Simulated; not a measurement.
`[NH2][Zn][AlH][F]` + `BCCCl` → `[F][AlH][CH2]CCl` + `[BH2][Zn][NH2]`  (redistribution)

Calculated with an electronic-structure code (gas phase, PBE0-D4/def2-TZVP geometries, no zero-point term in ΔE). CBS: MP2 limit from def2 TZ/QZ plus the TZ coupled-cluster correction, frozen cores. Functionals use def2-TZVPP. HSE06 is defined as in plane-wave codes. Scalar relativity is left out up to krypton. One conformer a species, not always the lowest.

`[NH2][Zn][AlH][F]`:

```xyz
7

N    -1.844    0.476   -1.066
Zn   -0.306    0.048   -0.189
Al    1.712   -0.549    1.072
F     2.451    0.681    1.906
H    -2.285   -0.124   -1.744
H    -2.171    1.422   -1.187
H     2.442   -1.954    1.209
```

`BCCCl`:

Z-matrix (Å, degrees):
```
C
C 1 1.511
B 1 1.555 2 116.8
H 1 1.107 2 108.6 3 -116.2
H 1 1.095 2 110.8 3 130.0
Cl 2 1.790 1 110.4 3 -65.6
H 2 1.089 1 113.1 3 175.7
H 2 1.090 1 111.6 3 52.3
H 3 1.197 1 119.9 2 167.0
H 3 1.197 1 120.9 2 -17.2
```

`[F][AlH][CH2]CCl`:

Cartesian coordinates in Å:
```
F 1.576 -1.593 1.300
Al -0.040 -1.264 1.200
C -0.612 0.133 -0.041
C 0.490 0.797 -0.822
Cl -0.126 2.070 -1.935
H -1.011 -2.105 2.115
H -1.172 0.880 0.537
H -1.349 -0.310 -0.723
H 1.212 1.298 -0.177
H 1.032 0.094 -1.454
```

`[BH2][Zn][NH2]`:

```xyz
7

B     0.627   -0.189    1.806
Zn   -0.041    0.016   -0.106
N    -0.646    0.215   -1.804
H     0.041   -0.837    2.627
H     1.637    0.329    2.192
H    -1.460   -0.242   -2.181
H    -0.158    0.708   -2.533
```

| level | ΔE (kcal/mol) | difference from CCSD(T)/CBS |
| --- | --- | --- |
| PBE-D4 | 13.8 | -0.1 |
| revPBE-D4 | 13.6 | -0.3 |
| r2SCAN0-D4 | 14.4 | 0.5 |
| HSE06-D4 | 14.9 | 1.0 |
| CAM-B3LYP-D4 | 14.2 | 0.3 |
| ωB97X-V | 14.2 | 0.3 |
| PBE-QIDH | 14.8 | 0.9 |
| PBE | 13.9 | 0.0 |
| BLYP | 13.3 | -0.6 |
| PBE0 | 15.1 | 1.2 |
| HSE06 | 15.0 | 1.1 |
| MP2/def2-SVP | 14.0 | 0.1 |
| SCS-MP2/def2-TZVPP | 13.5 | -0.4 |
| HF/def2-QZVPP | 17.6 | 3.7 |
| MP2/def2-QZVPP | 12.9 | -1.0 |
| MP2/CBS(def2) | 13.0 | -0.9 |
| CCSD(T)/CBS | 13.9 | 0 |

Largest T1 diagnostic among the species: 0.016.

From BLYP to BHLYP (50 % exact exchange), in def2-TZVPP and without D4, ΔE moves by +2.5 kcal/mol. At CCSD(T), def2-SVP lies +0.7 kcal/mol from the extrapolated value and def2-TZVPP −0.1 kcal/mol.

CCSD(T)/CBS has its own doubt, a few kJ/mol, so smaller differences from it don't rank the levels.

Wall times of runs on species here (7 to 10 atoms): revPBE-D4/def2-TZVPP single point (4 runs), 1.9 to 2.7 s each; PBE0-D4/def2-TZVPP single point (4 runs), 2 to 5.5 s each; CAM-B3LYP-D4/def2-TZVPP single point (4 runs), 3 to 5.5 s each; wB97X-V/def2-TZVPP single point (4 runs), 4.4 to 13 s each; PBE0-D4/def2-TZVP relaxation (4 runs), 15 s to 1.7 min each; PBE0-D4/def2-TZVP vibrational analysis (4 runs), 79 s to 2.7 min each. They ran on 2 to 4 threads of various Arm Neoverse and Intel Xeon processors (where recorded). Some hosts were shared, so the times are rough. The program was a development build.
